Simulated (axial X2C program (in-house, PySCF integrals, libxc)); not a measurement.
NaFr⁺ along the bond: HF, 2c

All values were computed with an in-house relativistic program for diatomic molecules. Two-component (2c) means X2C with spin–orbit coupling and atomic mean-field two-electron Coulomb and Gaunt terms. Basis: Fr dyall-cv3z [16s18p12d6f1g], Na dyall-cv3z [9s8p5d2f] (cores contracted in-house); Gaussian nuclei, density fitting, unrestricted open shells. Masses: Fr 223.020 u, Na 22.990 u.

State: Ω = 1/2 (⟨Sz⟩ = 0.50, ⟨Lz⟩ = 0.00 at HF). Dipoles are positive if Na is the positive end and refer to the centre of mass.

Results along the bond:

```
R (Å)  μ (D)  HOMO (eV)  LUMO (eV)
3.906  3.438      -8.84      -3.20
4.086  3.636      -8.76      -3.16
4.221  3.749      -8.69      -3.13
4.355  3.834      -8.61      -3.11
4.490  3.891      -8.53      -3.09
4.647  3.924      -8.43      -3.07
4.804  3.920      -8.33      -3.06
5.006  3.863      -8.20      -3.05
5.253  3.713      -8.04      -3.07
5.612  3.345      -7.82      -3.12
```

The state is one determinant whose occupation by symmetry is held fixed; it was picked as the lowest of a PBE0 search that is not exhaustive.

The run behind this (2 atoms in its input) took 13 s on one thread of Arm Neoverse V1. The host was shared with other jobs, which can slow a run.
